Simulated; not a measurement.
Reactions of BrFH2Sn (`[F][SnH2][Br]`).

Calculated with an electronic-structure code (gas phase, PBE0-D4/def2-TZVP geometries, no zero-point term in ΔE). CCSD(T)/CBS is the MP2 limit (def2-TZVPP, def2-QZVPP) plus CCSD(T) − MP2 in def2-TZVPP, frozen cores. This one scheme is used for every species. DFT in def2-TZVPP. B3LYP here is the variant with VWN-RPA as its local correlation; programs differ in this. Elements past krypton have def2 core potentials. For As, Br, Ge, Sb, Sn, Zr outer-core shells are correlated without core-valence functions, which leaves a few kJ/mol of doubt a bond. Scalar relativity is left out up to krypton. Each species was taken in one conformer, which may not be the lowest.

```csv
reaction,PBE0-D4 (kJ/mol),B3LYP-D4 (kJ/mol),r2SCAN-D4 (kJ/mol),CCSD(T)/CBS(def2) (kJ/mol)
`[F][SnH2][Br]` + `[AsH3]` → `[F][SnH2][AsH2]` + HBr,44,45,48,47
`[F][SnH2][Br]` + `FC(F)(F)CC(F)(F)F` → `[F][SnH2][C](F)(F)F` + `FC(F)(F)CBr`,192,184,194,194
`[F][SnH2][Br]` + `C[NH][Al]([OH])[F]` → `C[NH][SnH2][F]` + `[OH][Al]([F])[Br]`,35,38,35,30
`[F][SnH2][Br]` + `C[Si](F)(Cl)[O][AlH2]` → `[Cl][SnH2][Br]` + `C[Si](F)(F)[O][AlH2]`,-84,-85,-83,-88
`[F][SnH2][Br]` + `N=C[SiH](N)N` → `[NH2][SnH2][Br]` + `N=C[SiH](N)F`,-26,-25,-25,-31
`[F][SnH2][Br]` + `C#[C][Zr]([Cl])([Cl])[Cl]` → `C#[C][SnH2][F]` + `[Cl][Zr]([Cl])([Cl])[Br]`,-41,-38,-39,-46
`[F][SnH2][Br]` + `N=C=O` → `O=C=[N][SnH2][F]` + HBr,61,58,62,55
`[F][SnH2][Br]` + `CF` → `F[CH2][SnH2][Br]` + H–F,85,95,96,86
`[F][SnH2][Br]` + `N#[C][GeH3]` → `N#[C][SnH2][F]` + `[GeH3][Br]`,32,33,34,35
`[F][SnH2][Br]` + `C[CH2][SbH][OH]` → `C[CH2][SnH2][F]` + `[OH][SbH][Br]`,2,-1,2,6
```

Largest T1 diagnostic: 0.018, for `N=C=O`.

Wall-clock times of runs on species here (2 to 12 atoms): PBE0-D4/def2-TZVPP single point (30 runs), 0.15 to 7.5 s each on 2 to 4 threads, plus one NVIDIA H100 GPU for one of the runs; CCSD(T)/def2-TZVPP single point (30 runs), 0.25 s to 7 min each on 2 to 4 threads, plus one NVIDIA H100 GPU for 5 of the runs. They ran on various AMD EPYC, Arm Neoverse and Intel Xeon processors (where recorded). Some hosts and some GPUs were shared, so the times are rough. The program was a development build.
